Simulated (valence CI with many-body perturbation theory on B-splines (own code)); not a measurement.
Level structure of Cm15+

Calculated by relativistic CI+MBPT: three valence electrons over a frozen Dirac-Fock core [Xe] 4f14 5d10, a basis of 8 s, 8 p, 9 d, 9 f, 6 g, 3 h, 2 i functions for each j, with the one-electron correlation potential Σ1, the two-electron term Σ2, the three-electron term Σ3, Breit, model QED; selected CI, second order for the rest (own B-spline code, finite nucleus).

No measured spectrum was set against this ion. As an estimate, terms of the open shell hold to a few per cent of their energy, and close levels can change places; configurations with another count of f electrons can be misplaced by thousands of cm⁻¹. Core correlation moves these levels by up to 15000 cm⁻¹, and in measured spectra 5 to 20 % of such shifts remained as error; rates that hang on mixing are uncertain with them. The lowest computed level is not the ground level that NIST lists (2F°5/2, for many ions itself from theory).

Levels 1 to 45 of 68, with energies above the lowest level, (6s^2 6p1/2) J=1/2. "Leading %" is the weight of the configuration and term that name the level; weights of strongly mixed levels are sums over their largest components and can fall short. In the jj column 3d3/2^4 stands for four electrons in 3d with j = 3/2.

| No. | Configuration | Term | J | E (cm⁻¹) | Leading % | Second component | g | Leading jj |
| --- | --- | --- | --- | --- | --- | --- | --- | --- |
| 1 | 6s2 6p | 2P° | 1/2 | 0 | 99 |  | 0.665 | 6s^2 6p1/2 (99 %) |
| 2 | 5f 6s2 | 2F° | 5/2 | 38619 | 99 |  | 0.855 | 5f5/2 6s^2 (99 %) |
| 3 | 5f 6s2 | 2F° | 7/2 | 55016 | 99 |  | 1.142 | 5f7/2 6s^2 (99 %) |
| 4 | 6s2 6p | 2P° | 3/2 | 181450 | 99 |  | 1.333 | 6s^2 6p3/2 (99 %) |
| 5 | 6s 6p2 | 4P | 1/2 | 218620 | 58 | 27 % 6s 6p2 2S | 2.210 | 6s 6p1/2^2 (95 %) |
| 6 | 5f 6s 6p | 4G | 5/2 | 231410 | 64 | 15 % 5f 6s 6p 4F | 0.722 | 5f5/2 6s 6p1/2 (98 %) |
| 7 | 5f 6s 6p | 4G | 7/2 | 244780 | 54 | 19 % 5f 6s 6p 4F | 1.035 | 5f5/2 6s 6p1/2 (76 %) |
| 8 | 5f 6s 6p | 4F | 3/2 | 248480 | 55 | 29 % 5f 6s 6p 2D | 0.615 | 5f5/2 6s 6p1/2 (93 %) |
| 9 | 5f 6s 6p | 4D | 5/2 | 250770 | 24 | 24 % 5f 6s 6p 4F | 1.069 | 5f5/2 6s 6p1/2 (87 %) |
| 10 | 5f 6s 6p | 4D | 7/2 | 252690 | 40 | 18 % 5f 6s 6p 2F | 1.230 | 5f7/2 6s 6p1/2 (81 %) |
| 11 | 5f 6s 6p | 4G | 9/2 | 263590 | 33 | 30 % 5f 6s 6p 4F | 1.199 | 5f7/2 6s 6p1/2 (90 %) |
| 12 | 5f 6s 6p | 2G | 7/2 | 271160 | 41 | 14 % 5f 6s 6p 4D | 1.005 | 5f7/2 6s 6p1/2 (78 %) |
| 13 | 5f 6s 6p | 2F | 5/2 | 271240 | 43 | 39 % 5f 6s 6p 2D | 1.022 | 5f7/2 6s 6p1/2 (86 %) |
| 14 | 5f2 6s | 4H | 7/2 | 277510 | 84 | 6 % 5f 6s 6p 2G | 0.714 | 5f5/2^2 6s (78 %) |
| 15 | 5f2 6s | 4H | 9/2 | 282250 | 79 | 11 % 5f2 6s 2H | 0.979 | 5f5/2^2 6s (71 %) |
| 16 | 5f2 6s | 4F | 3/2 | 286730 | 87 | 9 % 5f2 6s 2D | 0.448 | 5f5/2^2 6s (80 %) |
| 17 | 5f2 6s | 4F | 5/2 | 290330 | 81 | 9 % 5f2 6s 2D | 1.042 | 5f5/2^2 6s (63 %) |
| 18 | 5f2 6s | 4H | 11/2 | 292740 | 95 | 5 % 5f2 6s 2H | 1.129 | 5f5/2 5f7/2 6s (92 %) |
| 19 | 5f2 6s | 4F | 7/2 | 297470 | 92 | 5 % 5f2 6s 2G | 1.214 | 5f5/2 5f7/2 6s (95 %) |
| 20 | 5f2 6s | 4F | 9/2 | 298910 | 39 | 29 % 5f2 6s 2G | 1.153 | 5f5/2 5f7/2 6s (77 %) |
| 21 | 5f2 6s | 4H | 13/2 | 302700 | 93 | 6 % 5f2 6s 2I | 1.220 | 5f7/2^2 6s (64 %) |
| 22 | 5f2 6s | 2H | 9/2 | 304720 | 65 | 29 % 5f2 6s 4F | 1.035 | 5f5/2 5f7/2 6s (82 %) |
| 23 | 5f2 6s | 2F | 5/2 | 307950 | 42 | 25 % 5f2 6s 2D | 1.081 | 5f5/2 5f7/2 6s (65 %) |
| 24 | 5f2 6s | 2G | 7/2 | 308280 | 66 | 19 % 5f2 6s 2F | 0.942 | 5f5/2 5f7/2 6s (79 %) |
| 25 | 5f2 6s | 4P | 1/2 | 312670 | 92 | 6 % 5f2 6s 2S | 2.593 | 5f5/2^2 6s (64 %) |
| 26 | 5f2 6s | 4P | 3/2 | 314840 | 68 | 25 % 5f2 6s 2D | 1.431 | 5f5/2 5f7/2 6s (88 %) |
| 27 | 5f2 6s | 2F | 5/2 | 315820 | 44 | 43 % 5f2 6s 4P | 1.221 | 5f5/2 5f7/2 6s (99 %) |
| 28 | 5f2 6s | 2G | 9/2 | 316760 | 58 | 30 % 5f2 6s 4F | 1.156 | 5f7/2^2 6s (88 %) |
| 29 | 5f2 6s | 2H | 11/2 | 317050 | 63 | 35 % 5f2 6s 2I | 1.032 | 5f5/2 5f7/2 6s (78 %) |
| 30 | 5f2 6s | 2D | 3/2 | 320940 | 48 | 29 % 5f2 6s 4P | 1.136 | 5f5/2 5f7/2 6s (66 %) |
| 31 | 5f2 6s | 2I | 13/2 | 325580 | 93 | 7 % 5f2 6s 4H | 1.086 | 5f5/2 5f7/2 6s (64 %) |
| 32 | 5f2 6s | 2F | 7/2 | 326360 | 78 | 17 % 5f2 6s 2G | 1.099 | 5f7/2^2 6s (86 %) |
| 33 | 5f2 6s | 2I | 11/2 | 328190 | 65 | 32 % 5f2 6s 2H | 0.982 | 5f7/2^2 6s (70 %) |
| 34 | 5f2 6s | 2D | 5/2 | 332190 | 50 | 41 % 5f2 6s 4P | 1.340 | 5f7/2^2 6s (97 %) |
| 35 | 5f2 6s | 2P | 1/2 | 333020 | 91 | 4 % 5f2 6s 2S | 0.796 | 5f5/2 5f7/2 6s (78 %) |
| 36 | 5f2 6s | 2P | 3/2 | 343480 | 82 | 15 % 5f2 6s 2D | 1.251 | 5f7/2^2 6s (70 %) |
| 37 | 5f2 6s | 2S | 1/2 | 368610 | 87 | 6 % 5f2 6s 2P | 1.959 | 5f7/2^2 6s (83 %) |
| 38 | 6s 6p2 | 4P | 3/2 | 374360 | 89 | 7 % 6s 6p2 2D | 1.653 | 6s 6p1/2 6p3/2 (97 %) |
| 39 | 6s 6p2 | 2D | 5/2 | 391950 | 53 | 39 % 6s 6p2 4P | 1.345 | 6s 6p1/2 6p3/2 (91 %) |
| 40 | 6s 6p2 | 2D | 3/2 | 411010 | 46 | 22 % 6s 6p2 2P | 0.919 | 6s 6p1/2 6p3/2 (69 %) |
| 41 | 5f 6s 6p | 4F | 7/2 | 411300 | 45 | 26 % 5f 6s 6p 4G | 1.144 | 5f5/2 6s 6p3/2 (96 %) |
| 42 | 5f 6s 6p | 4F | 5/2 | 413830 | 44 | 27 % 5f 6s 6p 4D | 1.075 | 5f5/2 6s 6p3/2 (95 %) |
| 43 | 5f 6s 6p | 4G | 9/2 | 417980 | 53 | 38 % 5f 6s 6p 4F | 1.227 | 5f5/2 6s 6p3/2 (64 %) |
| 44 | 6s 6p2 | 2P | 1/2 | 418980 | 65 | 23 % 6s 6p2 4P | 1.111 | 6s 6p1/2 6p3/2 (88 %) |
| 45 | 5f 6s 6p | 4D | 3/2 | 419970 | 64 | 15 % 5f 6s 6p 4F | 1.026 | 5f5/2 6s 6p3/2 (76 %) |

The ionisation energy to 6s2 1S_0 of the next ion comes out as 269.21 eV (NIST: 272 ± 14 eV (theoretical)). All 68 levels together are meant to be complete up to 526780 cm⁻¹.

Run time: the calculation behind this took 4.9 min (wall time) on one thread of AMD EPYC 7R43 (Zen 3). The host was shared with other jobs.
